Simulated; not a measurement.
`CC[SiH2][SnH3]` + NH₃ → `N[SiH2][SnH3]` + ethane  (ligand exchange at the Si–C bond)

Gas-phase electronic energies from the program, PBE0-D4/def2-TZVP geometries. CBS: MP2 limit from def2 TZ/QZ plus the TZ coupled-cluster correction, frozen cores. This one scheme is used for every species. Functionals use def2-TZVPP. B3LYP here is the variant with VWN-RPA as its local correlation; programs differ in this. def2 core potentials past Kr. For Sn outer-core shells are correlated without core-valence functions, which leaves a few kJ/mol of doubt a bond. Each species was taken in one conformer, which may not be the lowest.

| level | ΔE (kJ/mol) |
| --- | --- |
| PBE-D4 | -39.4 |
| B3LYP-D4 | -48.0 |
| ωB97M-V | -46.2 |
| MP2/CBS(def2) | -43.8 |

Question: What does CCSD(T)/CBS give? (Best estimate.)

Answer: the program gave: -43.3 kJ/mol. The listed levels differ from it by 3.9, -4.7, -2.9, -0.5 kJ/mol.

Largest T1 diagnostic among the species: 0.012.

The D4 term adds +7.3 kJ/mol with B3LYP and +4.4 kJ/mol with PBE0; it sums over pairs of atoms, weighted by their polarisabilities, and B3LYP, whose exchange is more repulsive, gets the larger term. In def2-TZVPP, CCSD(T) changes the Hartree–Fock value by +20.4 kJ/mol (the triples alone add +3.0 kJ/mol) and MP2 changes it by +19.9 kJ/mol.

CCSD(T)/CBS has its own doubt, a few kJ/mol and more with outer-core shells, so smaller differences from it don't rank the levels.

Wall-clock times of runs on species here (4 to 14 atoms): PBE0-D4/def2-TZVPP single point (4 runs), 0.46 to 4.3 s each on 2 threads, plus one NVIDIA H100 GPU for one of the runs; PBE0-D4/def2-TZVP vibrational analysis (3 runs), 7.5 s to 3.2 min each on 2 threads. They ran on AMD EPYC 7R13 or Arm Neoverse V1 (where recorded). Some hosts and some GPUs were shared with other jobs. The program was a development build.
